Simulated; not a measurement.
Problem. Isoelectronic series with 27 electrons, all held in the configuration [Ar] 3d7 4s2, which need not be the ground one along the series. All-electron calculation, scalar-relativistic Kohn-Sham, LDA (Slater exchange, Perdew-Wang correlation), spin-polarised, spherical densities, finite nucleus; open shells are filled with parallel spins first (spin-orbit coupling, left out, can overturn this in heavy ions); Fermi nuclear charge, rms radius of each element as measured or else 0.836 A^(1/3) + 0.57 fm. Program: a radial shooting solver on a logarithmic mesh with Libxc functionals. Total energies (hartree) and orbital eigenvalues (hartree):

ion    E (hartree)    4s down      4s up    3d down      3d up
Co     -1390.84805   -0.19787   -0.21767   -0.25245   -0.35291
Zn3+   -1789.31634   -1.51129   -1.54038   -2.44201   -2.58469
As6+   -2242.94302   -3.51843   -3.55560   -5.85019   -6.03150
Kr9+   -2752.00476   -6.15410   -6.19912  -10.34450  -10.56269
Mo15+  -3938.71007  -13.25837  -13.31892  -22.45675  -22.74635
Cd21+  -5355.24035  -22.80748  -22.88372  -38.66086  -39.02047
Sb24+  -6151.98698  -28.51248  -28.59670  -48.28810  -48.68249
Xe27+  -7009.15965  -34.84929  -34.94163  -58.93133  -59.36042
La30+   -7927.9933  -41.82874  -41.92937  -70.59133  -71.05507
Nd33+   -8909.8459  -49.46332  -49.57242  -83.26960  -83.76799
Eu36+   -9956.1799  -57.76706  -57.88486  -96.96829  -97.50133
Dy39+  -11068.6949  -66.75616  -66.88288  -111.6900  -112.2577
Tm42+  -12249.2514  -76.44874  -76.58466  -127.4376  -128.0400
Hf45+  -13499.7751  -86.86458  -87.00999  -144.2146  -144.8518
Re48+  -14822.6282  -98.02682  -98.18206  -162.0247  -162.6967
Pt51+  -16220.2199  -109.9605  -110.1259  -180.8718  -181.5788
Tl54+  -17695.3578  -122.6941  -122.8702  -200.7604  -201.5024
Po57+  -19251.0550  -136.2594  -136.4465  -221.6950  -222.4720

Estimate the row of Rh18+.

Solution. E (hartree) -4617.81511; 4s down -17.72520; 4s up -17.79356; 3d down -30.04984; 3d up -30.37455.

Time and hardware: 19 timed runs behind this took 0.13 to 2.6 s of wall time each (median 0.14 s), on one thread of Arm Neoverse V2. The hosts were shared with other jobs, which can slow a run.
